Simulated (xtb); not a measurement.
xtb input (GFN1-xTB):

```bash
xtb mol.xyz --gfn 1 --sp --chrg 0 --uhf 2
```
mol.xyz:
```
4

B      0.62682402     0.11216983     0.51328643
N     -0.55385198    -0.02865833    -0.18505523
H      1.60840647    -0.18876584    -0.13186774
H     -0.86556266    -0.17147495    -1.13917776
```

End of the output:

```
         :::::::::::::::::::::::::::::::::::::::::::::::::::::
         ::                     SUMMARY                     ::
         :::::::::::::::::::::::::::::::::::::::::::::::::::::
         :: total energy              -5.492521072510 Eh    ::
         :: gradient norm              0.026557925460 Eh/a0 ::
         :: HOMO-LUMO gap              2.746728081010 eV    ::
         ::.................................................::
         :: SCC energy                -5.548883088085 Eh    ::
         :: -> electrostatic           0.011839889142 Eh    ::
         :: repulsion energy           0.056889366170 Eh    ::
         :: dispersion energy         -0.000527350595 Eh    ::
         :: halogen bond corr.         0.000000000000 Eh    ::
         :: add. restraining           0.000000000000 Eh    ::
         :: total charge              -0.000000000000 e     ::
         :::::::::::::::::::::::::::::::::::::::::::::::::::::

           -------------------------------------------------
          |                Property Printout                |
           -------------------------------------------------

    * Orbital Energies and Occupations

         #    Occupation            Energy/Eh            Energy/eV
      -------------------------------------------------------------
         1        2.0000           -0.7334853             -19.9592
         2        2.0000           -0.5682528             -15.4629
         3        2.0000           -0.5026951             -13.6790
         4        2.0000           -0.4377572             -11.9120
         5        1.0000           -0.4146336             -11.2828
         6        1.0000           -0.3116141              -8.4795 (HOMO)
         7                         -0.2106737              -5.7327 (LUMO)
         8                         -0.0949702              -2.5843
         9                         -0.0669797              -1.8226
        10                          0.2735109               7.4426
        11                          0.3946380              10.7386
        12                          0.4856637              13.2156
      -------------------------------------------------------------
                  HL-Gap            0.1009404 Eh            2.7467 eV
             Fermi-level           -0.3436697 Eh           -9.3517 eV

  Mulliken/CM5 charges         n(s)   n(p)   n(d)
     1B     0.17250  0.07613   1.107  1.721  0.000
     2N    -0.36482 -0.56349   1.547  3.818  0.000
Note: The following floating-point exceptions are signalling: IEEE_DENORMAL
normal termination of xtb
     3H    -0.03265  0.07315   1.033  0.000  0.000
     4H     0.22497  0.41421   0.775  0.000  0.000

Wiberg/Mayer (AO) data.
largest (>0.10) Wiberg bond orders for each atom

 ---------------------------------------------------------------------------
     #   Z sym  total        # sym  WBO       # sym  WBO       # sym  WBO
 ---------------------------------------------------------------------------
     1   5 B    2.481 --     2 N    1.603     3 H    0.835
     2   7 N    2.657 --     1 B    1.603     4 H    0.907     3 H    0.148
     3   1 H    0.988 --     1 B    0.835     2 N    0.148
     4   1 H    0.956 --     2 N    0.907
 ---------------------------------------------------------------------------

Topologies differ in total number of bonds
Writing topology from bond orders to xtbtopo.mol

 dipole moment from electron density (au)
     X       Y       Z
   0.1234  -0.0872  -0.6109  total (Debye):    1.599

           -------------------------------------------------
          | TOTAL ENERGY               -5.492521072510 Eh   |
          | GRADIENT NORM               0.026557925460 Eh/α |
          | HOMO-LUMO GAP               2.746728081010 eV   |
           -------------------------------------------------

------------------------------------------------------------------------
------------------------------------------------------------------------
 total:
 SCF:
```
